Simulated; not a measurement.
C$_{2}$H$_{5}$BBrF, SMILES `BCC(F)Br`. Total charge 0; spin multiplicity 1. The geometry is a stationary point of PBE0-D4/def2-TZVP. It is one conformer, not always the lowest.

```xyz
10

B     0.597   -0.435    1.336
C    -0.443    0.125    0.319
C     0.022    0.160   -1.106
F     0.239   -1.107   -1.555
Br   -1.290    1.004   -2.289
H     1.750   -0.560    1.045
H     0.243   -0.691    2.449
H    -0.646    1.153    0.660
H    -1.410   -0.383    0.392
H     0.937    0.734   -1.251
```

(1) What is the dipole moment at ωB97M-V/def2-TZVPP? (Estimate.)

(2) And with PBE, r2SCAN, B3LYP? (An estimate is asked.)

(3) Give the Mulliken charges with ωB97M-V, B3LYP, r2SCAN in def2-TZVPP. (Best estimate.)

Results:

(1) The calculation gave: 2.03 D, with components (0.48, 0.78, 1.82) D in this frame, pointing from negative to positive charge.

(2) Computed: PBE 1.93 D, r2SCAN 2.07 D, B3LYP 2.06 D.

(3) Computed: 
| atom | ωB97M-V | B3LYP | r2SCAN |
| --- | --- | --- | --- |
| B1 | -0.17 | -0.09 | -0.01 |
| C2 | -0.19 | -0.15 | -0.10 |
| C3 | 0.09 | 0.16 | 0.21 |
| F4 | -0.18 | -0.20 | -0.19 |
| Br5 | -0.10 | -0.13 | -0.15 |
| H6 | 0.08 | 0.04 | 0.01 |
| H7 | 0.09 | 0.05 | 0.01 |
| H8 | 0.12 | 0.09 | 0.06 |
| H9 | 0.13 | 0.11 | 0.07 |
| H10 | 0.14 | 0.12 | 0.08 |

B3LYP here is the variant with VWN-RPA as its local correlation; programs differ in this.

Wall times of runs on this molecule (10 atoms): PBE0-D4/def2-TZVPP single point, 2.7 s; wB97M-V/def2-TZVPP single point, 11 s; PBE0-D4/def2-TZVP relaxation, 47 s. They ran on 4 threads of Arm Neoverse V2. The hosts were shared, and the program was a development build.
